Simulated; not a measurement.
Al(SMe2)Cl3 (C₂H₆AlCl₃S), relaxed as a singlet with RKS PBE-D4/def2-SVP, starting from the GFN2-xTB geometry. Force threshold 0.02 eV/Å.

Start:

```csv
atom,x (Å),y (Å),z (Å)
Al1,-1.456,-1.453,0.495
S2,0.260,0.495,0.878
C3,-0.302,1.645,-0.411
C4,1.699,-0.225,0.035
H5,-0.516,1.102,-1.327
H6,0.472,2.390,-0.571
H7,-1.204,2.120,-0.040
H8,1.391,-0.690,-0.897
H9,2.426,0.562,-0.142
H10,2.115,-0.973,0.703
Cl11,-3.128,-0.475,1.158
Cl12,-0.526,-2.855,1.663
Cl13,-1.230,-1.641,-1.546
```

| step | energy (eV) | largest force component (eV/Å) | SCF passes |
| --- | --- | --- | --- |
| 1 | -57133.3560 | 1.380 | 18 |
| 2 | -57133.6306 | 0.303 | 18 |
| 3 | -57133.6329 | 0.183 | 18 |
| 4 | -57133.6454 | 0.036 | 19 |
| 5 | -57133.6459 | 0.018 | 20 |

Force components are those of the run's own axes.

End:

```xyz
13

Al   -1.352   -1.335    0.516
S     0.236    0.456    0.838
C    -0.342    1.640   -0.421
C     1.702   -0.264    0.029
H    -0.495    1.115   -1.384
H     0.392    2.463   -0.514
H    -1.309    2.030   -0.051
H     1.422   -0.665   -0.964
H     2.494    0.505   -0.047
H     2.035   -1.092    0.684
Cl   -3.130   -0.382    1.191
Cl   -0.454   -2.839    1.724
Cl   -1.199   -1.631   -1.601
```

By distances, no bond broke or formed. The bond that changes most is Al1–S2, from 2.62 to 2.42 Å (atoms count from 1).

No frequencies were taken in this run, so the end may be a saddle point.

Run time 14 s (2 threads of AMD EPYC 7R13 on a shared host).
